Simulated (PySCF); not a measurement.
Gas-phase acidity of methyl cyanoacetate

Molecule: methyl cyanoacetate, `COC(=O)CC#N` (C4H5NO2). Atom numbers as in the mapped SMILES `[CH3:1][O:2][C:3](=[O:4])[CH2:5][C:6]#[N:7]`.

Level of theory: ωB97X-D3(BJ)/ma-def2-TZVP single points in PySCF, grid level 2; every species was optimised with PBE0-D3(BJ)/ma-def2-SVP. Thermal corrections: PBE0-D3(BJ)/ma-def2-SVP frequencies, unscaled, ideal gas at 298.15 K and 1 bar, quasi-RRHO entropy.

| site | product | ΔH(acid) / kJ/mol | ΔG(acid) / kJ/mol | gas share | above best in 1,4-dioxane / kJ/mol | above best in toluene / kJ/mol |
| --- | --- | --- | --- | --- | --- | --- |
| C5 (carbon α to the carbonyl-type group) | `COC(=O)[CH-]C#N` | 1429 | 1399 | > 99.9 % | 0.0 | 0.0 |
| C1 (methyl carbon) | `[CH2-]OC(=O)CC#N` | 1646 | 1616 | < 0.1 % | 213.0 | 212.5 |

ΔH and ΔG refer to AH → A⁻ + H⁺ in the gas phase. Shares are Boltzmann weights among the listed products; an error of 10 kJ/mol changes a ratio about 56-fold. Sites whose products fell apart, merged with another or lost in a GFN2-xTB screen aren't listed. Values in solvent are IEF-PCM free energies relative to the most favourable product.

Among these, C5 (carbon α to the carbonyl-type group) wins by 217 kJ/mol in gas-phase free energy over C1.

In 1,4-dioxane the product from C5 is solvated 109 kJ/mol more strongly than the parent (electrostatics only).

In toluene the product from C5 is solvated 116 kJ/mol more strongly than the parent (electrostatics only).

Vertical detachment energies of the anions: `[CH2-]OC(=O)CC#N` 1.54 eV.

Measured values (NIST Chemistry WebBook, evaluated or the median of agreeing entries): deprotonation enthalpy (ΔH) 1426 kJ/mol (computed 1429, difference 3); gas-phase acidity (ΔG) 1400 kJ/mol (computed 1399, difference -1). These are compared with the most favourable site that keeps the skeleton.

Run with `OMP_NUM_THREADS=1 python redox_run.py task.json out` on 1 thread of Intel Xeon 6975P-C, a shared host. Structures, frequencies and single points: 17 min of wall time.
